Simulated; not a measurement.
All-electron atom: Cm+ in [Rn] 5f6 7s2 7p1 (not the ground configuration). Calculated with a radial shooting solver on a logarithmic mesh with Libxc functionals: Dirac Kohn-Sham, PBE, spin-unpolarised, spherical densities, point nucleus; open shells are shared between the two j in proportion to 2j + 1.

Unscreened Slater integrals over Kohn-Sham orbitals (cm^-1). Large and small components are both included.

\begin{tabular}{lr}
integral & value \\ \hline
F0(7p3/2,7p3/2) & 44360 \\
F2(7p3/2,7p3/2) & 24532 \\
F0(7p3/2,7p1/2) & 47047 \\
G2(7p3/2,7p1/2) & 24480 \\
F0(7p3/2,7s1/2) & 49985 \\
G1(7p3/2,7s1/2) & 26150 \\
F0(7p3/2,5f7/2) & 57121 \\
F2(7p3/2,5f7/2) & 9664.6 \\
G2(7p3/2,5f7/2) & 2463.7 \\
G4(7p3/2,5f7/2) & 2225.1 \\
F0(7p1/2,7p1/2) & 50589 \\
F0(7p1/2,7s1/2) & 54663 \\
G1(7p1/2,7s1/2) & 35893 \\
F0(7p1/2,5f7/2) & 64490 \\
G4(7p1/2,5f7/2) & 2881.6 \\
F0(7s1/2,7s1/2) & 60430 \\
F0(7s1/2,5f7/2) & 75944 \\
G3(7s1/2,5f7/2) & 4629.2 \\
F0(5f7/2,5f7/2) & 169190 \\
F2(5f7/2,5f7/2) & 84240 \\
F4(5f7/2,5f7/2) & 55011 \\
F6(5f7/2,5f7/2) & 40383 \\
\end{tabular}

Run time: the calculation behind this took 0.22 s on one thread (processor not recorded).
